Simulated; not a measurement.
# Nudged elastic band run: CH6BClO

Input file:

```yaml
crystal:
  periodic: [false, false, false]
  atoms:
    - { symbol: B, position_ang: [-0.235265, -0.629413, -0.035365] }
    - { symbol: Cl, position_ang: [-0.219553, -1.710172, 1.393511] }
    - { symbol: O, position_ang: [0.938553, -0.11976, -0.468102] }
    - { symbol: H, position_ang: [1.689075, -0.406561, 0.070407] }
    - { symbol: C, position_ang: [-1.580641, -0.281445, -0.744397] }
    - { symbol: H, position_ang: [-2.125266, -1.190294, -1.025745] }
    - { symbol: H, position_ang: [-2.23755, 0.269241, -0.059065] }
    - { symbol: H, position_ang: [-1.421183, 0.329275, -1.637775] }
    - { symbol: H, position_ang: [0.814527, 2.41219, 0.423295] }
    - { symbol: H, position_ang: [0.740504, 3.045239, 0.808937] }
basis:
  gaussian: { orbitals: "6-31G*" }
hamiltonian:
  xc: pbe0
  dispersion: d4
neb:
  order_check: false
  images: 7
  f_tol: 0.03
  max_iterations: 47
  final_atoms:
    - { symbol: B, position_ang: [-0.59421292, 0.58590498, -0.20265723] }
    - { symbol: Cl, position_ang: [2.64539338, 0.66667274, 2.34136857] }
    - { symbol: O, position_ang: [0.42244156, -0.16947967, 0.31162001] }
    - { symbol: H, position_ang: [0.39878965, -1.09271514, 0.02348973] }
    - { symbol: C, position_ang: [-1.68631972, 0.00064089, -1.16010336] }
    - { symbol: H, position_ang: [-1.57060981, -1.06213314, -1.40593302] }
    - { symbol: H, position_ang: [-2.6807857, 0.14034343, -0.71596998] }
    - { symbol: H, position_ang: [-1.70435531, 0.56838121, -2.09948332] }
    - { symbol: H, position_ang: [-0.57890231, 1.73349946, 0.14420484] }
    - { symbol: H, position_ang: [1.71176219, 0.34718523, 1.48916475] }
  initial_path:
    images:
      - { positions_ang: [[-0.235265, -0.629413, -0.035365], [-0.219553, -1.710172, 1.393511], [0.938553, -0.11976, -0.468102], [1.689075, -0.406561, 0.070407], [-1.580641, -0.281445, -0.744397], [-2.125266, -1.190294, -1.025745], [-2.23755, 0.269241, -0.059065], [-1.421183, 0.329275, -1.637775], [0.814527, 2.41219, 0.423295], [0.740504, 3.045239, 0.808937]] }
      - { positions_ang: [[-0.17380094, -0.46853436, -0.02980024], [-0.14927077, -1.29504031, 1.59397976], [1.00734585, -0.06651569, -0.53709624], [1.65548835, -0.51449155, -0.18065581], [-1.53336398, -0.21846408, -0.75393332], [-2.06932069, -1.14075365, -0.91160834], [-2.18556562, 0.40465546, -0.15378499], [-1.37030708, 0.26254556, -1.69706832], [0.61616441, 2.16262754, 0.44176582], [0.56583149, 2.59227109, 0.95390267]] }
      - { positions_ang: [[-0.11233689, -0.30765571, -0.02423548], [-0.07898854, -0.87990862, 1.79444852], [1.07613869, -0.01327139, -0.60609047], [1.6219017, -0.6224221, -0.43171863], [-1.48608697, -0.15548317, -0.76346964], [-2.01337538, -1.0912133, -0.79747168], [-2.13358125, 0.54006991, -0.24850498], [-1.31943116, 0.19581612, -1.75636164], [0.41780181, 1.91306508, 0.46023664], [0.39115898, 2.13930317, 1.09886835]] }
      - { positions_ang: [[-0.05087283, -0.14677707, -0.01867072], [-0.00870631, -0.46477693, 1.99491728], [1.14493154, 0.03997292, -0.67508471], [1.58831505, -0.73035266, -0.68278144], [-1.43880995, -0.09250225, -0.77300596], [-1.95743007, -1.04167295, -0.68333501], [-2.08159687, 0.67548437, -0.34322498], [-1.26855523, 0.12908668, -1.81565495], [0.21943922, 1.66350263, 0.47870746], [0.21648647, 1.68633526, 1.24383402]] }
      - { positions_ang: [[0.01059122, 0.01410157, -0.01310595], [0.06157592, -0.04964523, 2.19538604], [1.21372439, 0.09321722, -0.74407895], [1.5547284, -0.83828321, -0.93384425], [-1.39153293, -0.02952134, -0.78254227], [-1.90148476, -0.99213259, -0.56919835], [-2.0296125, 0.81089883, -0.43794497], [-1.21767931, 0.06235724, -1.87494827], [0.02107662, 1.41394017, 0.49717828], [0.04181396, 1.23336734, 1.3887997]] }
      - { positions_ang: [[-0.14060981, 0.15705242, -0.06049377], [0.70753028, 0.12943426, 2.23188168], [1.01590368, 0.027543, -0.48015421], [1.26574371, -0.90189119, -0.69451076], [-1.46522963, -0.02198078, -0.87693255], [-1.81876602, -1.00963273, -0.77838202], [-2.1924058, 0.64325998, -0.50745122], [-1.33934831, 0.18886323, -1.93108204], [-0.12891811, 1.49382999, 0.40893492], [0.45930102, 1.01182182, 1.41389096]] }
      - { positions_ang: [[-0.29181085, 0.30000328, -0.10788159], [1.35348465, 0.30851375, 2.26837731], [0.81808298, -0.03813122, -0.21622947], [0.97675902, -0.96549918, -0.45517726], [-1.53892633, -0.01444022, -0.97132282], [-1.73604729, -1.02713287, -0.98756569], [-2.3551991, 0.47562113, -0.57695747], [-1.46101731, 0.31536922, -1.9872158], [-0.27891285, 1.57371982, 0.32069156], [0.87678808, 0.79027629, 1.43898223]] }
      - { positions_ang: [[-0.44301188, 0.44295413, -0.15526941], [1.99943901, 0.48759325, 2.30487294], [0.62026227, -0.10380544, 0.04769527], [0.68777433, -1.02910716, -0.21584376], [-1.61262302, -0.00689967, -1.06571309], [-1.65332855, -1.044633, -1.19674936], [-2.5179924, 0.30798228, -0.64646372], [-1.58268631, 0.44187522, -2.04334956], [-0.42890758, 1.65360964, 0.2324482], [1.29427514, 0.56873076, 1.46407349]] }
      - { positions_ang: [[-0.59421292, 0.58590498, -0.20265723], [2.64539338, 0.66667274, 2.34136857], [0.42244156, -0.16947967, 0.31162001], [0.39878965, -1.09271514, 0.02348973], [-1.68631972, 0.00064089, -1.16010336], [-1.57060981, -1.06213314, -1.40593302], [-2.6807857, 0.14034343, -0.71596998], [-1.70435531, 0.56838121, -2.09948332], [-0.57890231, 1.73349946, 0.14420484], [1.71176219, 0.34718523, 1.48916475]] }
```

Launched with:

```bash
$ dft run input.yaml --threads 1 --pin off --max-ram 2048MiB --backend cpu --events-out ev --progress --plain --runs-dir out
```

Output, in part (warnings, iteration lines, the closing report on the highest movable image, with atoms numbered from 0):

```
NEB end point (image 0): max|allowed force component| = 2.884e-2 eV/Å (the criterion of neb.relax_end_points is 1.000e-2)
NEB end point (image 8): max|allowed force component| = 1.903e-2 eV/Å (the criterion of neb.relax_end_points is 1.000e-2)
NEB iter   1: max|band force component| = 1.308e1 eV/Å  barrier→ = 4.6711 eV  barrier← = 3.9087 eV  Δτ_max = 0.2000 Å  (227 SCF iters)
NEB iter   2: max|band force component| = 3.935e0 eV/Å  barrier→ = 2.1919 eV  barrier← = 1.4296 eV  Δτ_max = 0.2000 Å  (198 SCF iters)
NEB iter   3: max|band force component| = 2.026e0 eV/Å  barrier→ = 2.0660 eV  barrier← = 1.3036 eV  Δτ_max = 0.1963 Å  (198 SCF iters)
NEB iter   4: max|band force component| = 9.441e-1 eV/Å  barrier→ = 2.0981 eV  barrier← = 1.3357 eV  Δτ_max = 0.1994 Å  (193 SCF iters)
NEB iter   5: max|band force component| = 2.096e0 eV/Å  barrier→ = 2.0359 eV  barrier← = 1.2735 eV  Δτ_max = 0.1001 Å  (197 SCF iters)
NEB iter   6: max|band force component| = 9.732e-1 eV/Å  barrier→ = 1.8569 eV  barrier← = 1.0946 eV  Δτ_max = 0.1896 Å  (195 SCF iters)
NEB iter   7: max|band force component| = 8.562e-1 eV/Å  barrier→ = 1.4361 eV  barrier← = 0.6737 eV  Δτ_max = 0.1007 Å  (198 SCF iters)
NEB iter   8: max|band force component| = 7.819e-1 eV/Å  barrier→ = 1.2534 eV  barrier← = 0.4910 eV  Δτ_max = 0.0998 Å  (196 SCF iters)
NEB iter   9: max|band force component| = 5.044e-1 eV/Å  barrier→ = 1.1740 eV  barrier← = 0.4117 eV  Δτ_max = 0.0996 Å  (190 SCF iters)
NEB iter  10: max|band force component| = 9.431e-1 eV/Å  barrier→ = 1.2027 eV  barrier← = 0.4404 eV  Δτ_max = 0.0500 Å  (190 SCF iters)
NEB iter  11: max|band force component| = 9.265e-1 eV/Å  barrier→ = 1.1712 eV  barrier← = 0.4088 eV  CI = image 3  Δτ_max = 0.1002 Å  (187 SCF iters)
NEB iter  12: max|band force component| = 9.674e-1 eV/Å  barrier→ = 1.3059 eV  barrier← = 0.5436 eV  CI = image 3  Δτ_max = 0.2000 Å  (192 SCF iters)
NEB iter  13: max|band force component| = 1.172e0 eV/Å  barrier→ = 1.7538 eV  barrier← = 0.9915 eV  CI = image 3  Δτ_max = 0.1794 Å  (200 SCF iters)
NEB iter  14: max|band force component| = 1.509e0 eV/Å  barrier→ = 1.9577 eV  barrier← = 1.1953 eV  CI = image 3  Δτ_max = 0.0945 Å  (187 SCF iters)
NEB iter  15: max|band force component| = 1.347e0 eV/Å  barrier→ = 2.1077 eV  barrier← = 1.3454 eV  CI = image 3  Δτ_max = 0.1287 Å  (197 SCF iters)
NEB iter  16: max|band force component| = 1.262e0 eV/Å  barrier→ = 2.0849 eV  barrier← = 1.3226 eV  CI = image 3  Δτ_max = 0.0653 Å  (189 SCF iters)
NEB iter  17: max|band force component| = 1.044e0 eV/Å  barrier→ = 1.9915 eV  barrier← = 1.2291 eV  CI = image 3  Δτ_max = 0.0656 Å  (189 SCF iters)
NEB iter  18: max|band force component| = 6.521e-1 eV/Å  barrier→ = 1.9467 eV  barrier← = 1.1844 eV  CI = image 3  Δτ_max = 0.1302 Å  (183 SCF iters)
NEB iter  19: max|band force component| = 3.137e-1 eV/Å  barrier→ = 1.8966 eV  barrier← = 1.1343 eV  CI = image 3  Δτ_max = 0.0865 Å  (180 SCF iters)
NEB iter  20: max|band force component| = 2.315e-1 eV/Å  barrier→ = 1.8815 eV  barrier← = 1.1191 eV  CI = image 3  Δτ_max = 0.0681 Å  (178 SCF iters)
NEB iter  21: max|band force component| = 1.546e-1 eV/Å  barrier→ = 1.8785 eV  barrier← = 1.1162 eV  CI = image 3  Δτ_max = 0.0341 Å  (180 SCF iters)
NEB iter  22: max|band force component| = 5.837e-2 eV/Å  barrier→ = 1.8781 eV  barrier← = 1.1158 eV  CI = image 3  Δτ_max = 0.0268 Å  (186 SCF iters)
NEB iter  23: max|band force component| = 3.600e-2 eV/Å  barrier→ = 1.8780 eV  barrier← = 1.1156 eV  CI = image 3  Δτ_max = 0.0521 Å  (157 SCF iters)
NEB iter  24: max|band force component| = 1.605e-1 eV/Å  barrier→ = 1.8779 eV  barrier← = 1.1156 eV  CI = image 3  Δτ_max = 0.0264 Å  (163 SCF iters)
NEB iter  25: max|band force component| = 1.829e-2 eV/Å  barrier→ = 1.8778 eV  barrier← = 1.1155 eV  CI = image 3  Δτ_max = 0.0000 Å  (336 SCF iters)
Total energy: -16371.99100476 eV, -601.6595720910 hartree
Atom 0 at     0.060870     0.319474    -0.061341 Å, force     0.007971    -0.008286    -0.009119 eV/Å
Atom 1 at    -0.212591    -0.150998     2.107589 Å, force     0.001082     0.002618    -0.005678 eV/Å
Atom 2 at     1.302503    -0.078396    -0.449912 Å, force     0.001506     0.004355     0.000934 eV/Å
Atom 3 at     1.280709    -0.934663    -0.893793 Å, force    -0.006775    -0.000417     0.000032 eV/Å
Atom 4 at    -1.328198     0.022874    -0.723031 Å, force     0.003686    -0.001555    -0.003971 eV/Å
Atom 5 at    -1.508474    -1.057854    -0.770784 Å, force    -0.001044     0.001085     0.004647 eV/Å
Atom 6 at    -2.160618     0.466257    -0.170531 Å, force    -0.002237     0.001926    -0.001096 eV/Å
Atom 7 at    -1.350621     0.411201    -1.749326 Å, force    -0.000576    -0.002394     0.000667 eV/Å
Atom 8 at     0.178570     1.591858     0.293899 Å, force    -0.000449     0.004825    -0.000838 eV/Å
Atom 9 at     0.101051     1.128547     1.142930 Å, force    -0.003164    -0.002157     0.014423 eV/Å
Dipole moment:    -0.079804     0.033521    -0.603299 e Å
```

The run converged. Neighbouring images differ by up to 1.4 eV, so the band resolves the path poorly. A vibrational analysis at the climbing image gives one clearly imaginary mode, 807i cm⁻¹: a first-order saddle point. The orbitals stay closed-shell, which can raise the energy where a bond breaks towards radicals; this wasn't checked here.

Final band (atoms are numbered from 1 in the order of the input):

| image | path coordinate (Å) | energy (kJ/mol) | B1–Cl2 (Å) | H9–H10 (Å) | B1–H9 (Å) |
| --- | --- | --- | --- | --- | --- |
| 0 | 0.00 | 0.0 | 1.79 | 0.74 | 3.25 |
| 1 | 1.30 | 0.9 | 1.79 | 0.74 | 2.96 |
| 2 | 2.61 | 46.4 | 1.82 | 0.75 | 2.17 |
| 3 | 3.91 | 181.2 | 2.24 | 0.97 | 1.33 |
| 4 | 5.04 | 96.0 | 3.16 | 1.90 | 1.21 |
| 5 | 6.18 | 87.6 | 3.41 | 2.65 | 1.20 |
| 6 | 7.31 | 78.9 | 3.73 | 2.92 | 1.20 |
| 7 | 8.44 | 74.9 | 4.00 | 2.97 | 1.20 |
| 8 | 9.57 | 73.6 | 4.12 | 3.00 | 1.20 |

The run took 15 min on 1 thread of Arm Neoverse N1, on a shared host, peak memory 0.17 GiB.
